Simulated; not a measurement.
The structure below was handed to an optimiser as a first guess. Al3O, start arrangement: centred triangle, atoms in the order Al-Al-Al-O.

```xyz
4

Al     0.0000     0.0000     0.0000
Al     2.2816     0.0000     0.0000
Al    -1.1408     1.9759     0.0000
O     -1.1408    -1.9759     0.0000
```
Charge 0, spin multiplicity 2.

The numbers are results of PBE0-D3(BJ)/def2-TZVP, unrestricted, not measurements.

After 28 energy evaluations the energy has fallen by 152.4 kcal/mol and the atoms rearrange to a network that is a linear chain Al–Al–O–Al. Against the start: No longer counted as bonds: Al1–Al3 (2.28 → 3.40 Å). Newly counted as bonds: Al1–O4 (2.28 → 1.69 Å), Al3–O4 (3.95 → 1.70 Å). The end point (C∞v): minimum.

Final geometry:
```xyz
4

Al     0.5561    -0.2147     0.0000
Al     3.0852    -1.1895     0.0000
Al    -2.6160     1.0090     0.0000
O     -1.0253     0.3952     0.0000
```

Another start of this set ends 9.29 kcal/mol lower at this level (planar, 5 bonds (2 Al with 2 neighbours, 1 Al with 3 neighbours, 1 O with 3 neighbours); C2v). At the end point <S²> = 0.76. The multiplicity was held at 2; other spin states were not compared, and one may lie lower. Bonds are judged by distance (1.2 times the sum of covalent radii, 1.32 for bridging hydrogen, 1.5 where pieces are held stiffly; atoms across a flat four-ring of two O, N, S or halogen bridges, and doubly bridged s-block atoms, are not joined).
